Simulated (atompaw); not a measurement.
Pseudopotential generation for O (Z = 8): PAW (atompaw), LDA (PW92), non-relativistic.

O (Z = 8), PAW, made with atompaw 4.2.0.5 (LDA (PW92), non-relativistic). Core [He], reference 2s2 2p4. Waves: 2s (bound): rc 0.70 bohr; 2s channel at -0.85 Ry: rc 0.70 bohr; 2p (bound): rc 1.95 bohr; 2p channel at 0.15 Ry: rc 1.95 bohr; 3d channel at 0.15 Ry: rc 1.95 bohr; 3d channel at 1.85 Ry: rc 1.95 bohr. Local part: troulliermartins scheme with l = 3 at -0.5 Ry, radius 1.55 bohr. Core correction: smooth core density matched at 1.25 bohr. Augmentation charge: sinc compensation charge, radius 1.90 bohr; PAW radius 1.95 bohr; waves and projectors: custom polynom2 7 10 vanderbiltortho.

All-electron outer shells of the reference configuration (LDA (PW92), non-relativistic, ld1.x):

| shell | level (eV) | outermost node (bohr) | outermost maximum (bohr) |
| --- | --- | --- | --- |
| 2s | -23.71 | 0.28 | 0.88 |
| 2p | -9.20 | – | 0.82 |

Problem. Is a potential produced?

Solution. No. atompaw 4.2.0.5 stopped with "atompaw: The overlap operator has at least one negative eigenvalue!": the overlap operator built from these waves and projectors is not positive definite.

Time and hardware: the atompaw run behind this lasted 0.24 s of wall time on one thread (processor not recorded).
